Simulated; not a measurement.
Values are calculated unless marked as measured or tabulated.
The mean radii <r> (bohr) of the occupied orbitals of an atom or ion are listed with their occupations. Level of theory: scalar-relativistic Kohn-Sham, r2SCAN, spin-polarised, spherical densities, finite nucleus; meta-GGA in the generalised Kohn-Sham scheme; Fermi nuclear charge, rms radius of each element as measured or else 0.836 A^(1/3) + 0.57 fm (a radial shooting solver on a logarithmic mesh with Libxc functionals).

| orbital | occ. | <r> |
|---|---|---|
| 1s up | 1 | 0.01178 |
| 1s down | 1 | 0.01177 |
| 2s up | 1 | 0.04824 |
| 2s down | 1 | 0.04831 |
| 2p up | 2 | 0.04578 |

Name the element and its charge. Open shells, if any, are filled with parallel spins first.

Answer. Z = 101, mendelevium, charge +95: Md95+ in [He] 2s2 2p2. The 1s radius gives Z: for a bare nucleus <r> = (2 gamma + 1)/(2Z) with gamma = sqrt(1 - (Z/c)^2), 0.01164 bohr for Z = 101, and screening makes it slightly larger (0.01178 here). The occupations add up to 6, and the charge is Z minus that.

Run time: the run behind this took 0.09 s on one thread (processor not recorded).
